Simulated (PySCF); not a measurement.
Someone meant to run SCAN/cc-pVTZ (PySCF) on Na2, charge +1, doublet, geometry from GFN2-xTB (such geometries of metal compounds can be far from the true shape) (a state made from the parent by changing its charge; the spin is typed, not shown lowest).

PySCF was given this input:
```python
from pyscf import gto, scf, dft

mol = gto.Mole()
mol.atom = '''
    Na   -0.000000   -0.000000   -1.650642
    Na    0.000000    0.000000    1.650642
'''
mol.basis = 'cc-pvtz'
mol.charge = 1
mol.spin = 1
mol.verbose = 4
mol.build()

mf = dft.UKS(mol)
mf.xc = 'scan'
mf.disp = 'd3-bj'
mf.kernel()
mf.analyze()
```

It wrote (shortened):

```
number of NR pGTOs = 126
number of NR cGTOs = 68
basis = cc-pvtz
ecp = {}

******** <class 'pyscf.dft.uks.UKS'> ********
method = UKS
initial guess = minao
damping factor = 0
level_shift factor = 0
DIIS = <class 'pyscf.scf.diis.CDIIS'>
diis_start_cycle = 1
diis_space = 8
diis_damp = 0
SCF conv_tol = 1e-09
SCF conv_tol_grad = None
SCF max_cycles = 50
direct_scf = True
direct_scf_tol = 1e-13
number electrons alpha = 11  beta = 10
XC library pyscf.dft.libxc version 7.1.2
    S. Lehtola, C. Steigemann, M. J. T. Oliveira, and M. A. L. Marques,  SoftwareX 7, 1–5 (2018)
XC functionals = scan
    J. Sun, A. Ruzsinszky, and J. P. Perdew,  Phys. Rev. Lett. 115, 036402 (2015)
    J. Sun, A. Ruzsinszky, and J. P. Perdew,  Phys. Rev. Lett. 115, 036402 (2015)
radial grids:
    Treutler-Ahlrichs [JCP 102, 346 (1995); DOI:10.1063/1.469408] (M4) radial grids

becke partition: Becke, JCP 88, 2547 (1988); DOI:10.1063/1.454033
pruning grids: <function nwchem_prune>
grids dens level: 3
symmetrized grids: False
atomic radii adjust function: <function treutler_atomic_radii_adjust>
small_rho_cutoff = 0
Set gradient conv threshold to 3.16228e-05
tot grids = 36200
Traceback (most recent call last):
  File "input.py", line 17, in <module>
  File "<string>", line 2, in kernel
  File "site-packages/pyscf/scf/hf.py", line 2099, in scf
  File "site-packages/pyscf/scf/hf.py", line 133, in kernel
  File "site-packages/pyscf/scf/hf.py", line 311, in energy_tot
  File "site-packages/pyscf/scf/dispersion.py", line 256, in check_disp
ValueError: Unknown dispersion version d3-bj.
```

Find the mistake and give the fix.

The dispersion key is misspelt. The program stops before any SCF cycle: `ValueError: Unknown dispersion version d3-bj.`. Mend: drop it, as the mended run does, or spell it d3bj.
```diff
 mf.xc = 'scan'
-mf.disp = 'd3-bj'
 mf.kernel()
```
The mended run converges to -324.39086 Eh.
